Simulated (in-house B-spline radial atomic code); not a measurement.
Binding energies in Db⁸⁺

NIST's tabulated ground configuration is [Rn] 5f11; each binding energy is the energy of the ion with one electron taken from that subshell, relaxed, less that of the parent. Method: Dirac-Hartree-Fock, average of configuration, Fermi nucleus of rms radius 5.95995 fm. Calculated with a radial B-spline atomic code at the basis-set limit. Energies include first-order Breit, QED and recoil terms.

```
subshell  X-ray name  binding energy (eV)   -ε (eV)  relaxation (eV)
      1s           K               160861  162164.1            117.3
      2s          L1              32022.8   32270.4             68.8
   2p1/2          L2              31004.1   31263.7             76.0
   2p3/2          L3              23528.8   23686.4             66.4
      3s          M1               8595.1    8673.2             38.9
   3p1/2          M2               8126.4    8206.8             40.9
   3p3/2          M3               6332.8    6387.5             35.7
   3d3/2          M4               5619.3    5673.3             40.0
   3d5/2          M5               5292.5    5340.6             38.4
      4s          N1               2493.8    2522.4             18.3
   4p1/2          N2               2272.6    2301.2             18.6
   4p3/2          N3                 1771    1791.1             15.9
   4d3/2          N4               1427.7    1446.7             16.5
   4d5/2          N5               1341.4    1358.6             15.7
      5s          O1                708.9     718.6              6.9
   5p1/2          O2                612.9     622.0              6.7
   5p3/2          O3                478.4     484.5              5.2
   5d3/2          O4                335.9     340.9              4.6
   5d5/2          O5                315.7     320.0              4.2
      6s          P1                209.2     210.9              1.1
   6p1/2          P2                173.2     174.7              1.0
      5f           -                150.2     152.9              2.9
   6p3/2          P3                143.3     144.0              0.6
```

Relaxation = -ε minus the binding energy without Breit, QED and recoil terms.

Emission lines follow as differences of binding energies, with λ = 12398.42 eV·Å / E:

```tsv
line	holes	energy (eV)	wavelength (Å)
K-L3	1s → 2p3/2	137331.9	0.090281
K-L2	1s → 2p1/2	129856.6	0.095478
K-M3	1s → 3p3/2	154527.9	0.080234
L3-M5	2p3/2 → 3d5/2	18236.3	0.67988
L2-M4	2p1/2 → 3d3/2	25384.8	0.48842
L1-M3	2s → 3p3/2	25690.0	0.48262
L3-M1	2p3/2 → 3s	14933.7	0.83023
L2-N4	2p1/2 → 4d3/2	29576.4	0.4192
```

(1) What screening constant σ does Moseley's law, E = (3/4)·13.6057 eV·(Z - σ)², need for K-L3?

Moseley's non-relativistic formula needs a falling, then negative, screening constant for heavy elements, because relativity binds the 1s electron more strongly than the formula allows.

(2) What does it cost to remove both a 5d3/2 and a 6p3/2 electron?

(3) What does it cost to remove both a 3p3/2 and a 6s electron?

(4) What does it cost to remove both a 3p1/2 and a 3d3/2 electron?

Results:

(1) σ = -11.01.

(2) 498.72 eV, which is 19.54 eV more than the two single binding energies together.

(3) 6565.1 eV, which is 23.18 eV more than the two single binding energies together.

(4) 13862 eV, which is 116.3 eV more than the two single binding energies together.

Time and hardware: 38 timed runs behind this needed 1.3 to 1.7 s of wall time each (median 1.4 s), on one thread (processor not recorded).
